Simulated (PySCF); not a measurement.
Substituent effects on chemical shifts

Parent skeleton `[SiH3:1][CH2:2][CH2:3][SiH3:4]`; one hydrogen on atom 2 is replaced by X. Hydrogens on one atom are averaged.

Computed data (PySCF 2.14): σ from GIAO-PBE0/pcSseg-1, structure optimised with PBE0-D3(BJ)/def2-SVP. Fast rotation and ring inversion assumed for equivalent nuclei, one computed conformer, relativity neglected, no solvent model.

References, each an isolated molecule treated in the same way: 29Si and 13C and 1H against TMS.

Parent (X = H): Si1 -59.8, C2 5.4, C3 5.4, Si4 -59.8, H(Si1) 3.90, H(C2) 0.62, H(C3) 0.62, H(Si4) 3.90 ppm. Effects are Δδ = δ(X) − δ(H), positive for deshielding.

Task: Order these by the shift of Si1, most shielded first.
A. X = CHF2
B. X = CF=CF2
C. X = CH2SiH3
D. X = OCH3
E. X = C(S)CH3

Result: D (-12.9 ppm), A (-7.4 ppm), B (+2.3 ppm), C (+6.1 ppm), E (+14.8 ppm).

Task: Order these by the shift of C2, most shielded first.
A. X = OCH3
B. X = CHF2
C. X = C(S)CH3
D. X = CF=CF2
E. X = CH2SiH3

Result: E (+10.3 ppm), D (+14.3 ppm), B (+22.3 ppm), C (+46.3 ppm), A (+64.0 ppm).

Time and hardware: 6 timed runs behind this (PBE0/pcSseg-1 NMR shielding; inputs of 14 to 20 atoms) took 8.6 to 66 s of wall time each (median 26 s), on one thread of various Arm Neoverse processors (where recorded). Some hosts were shared, so the times are rough.
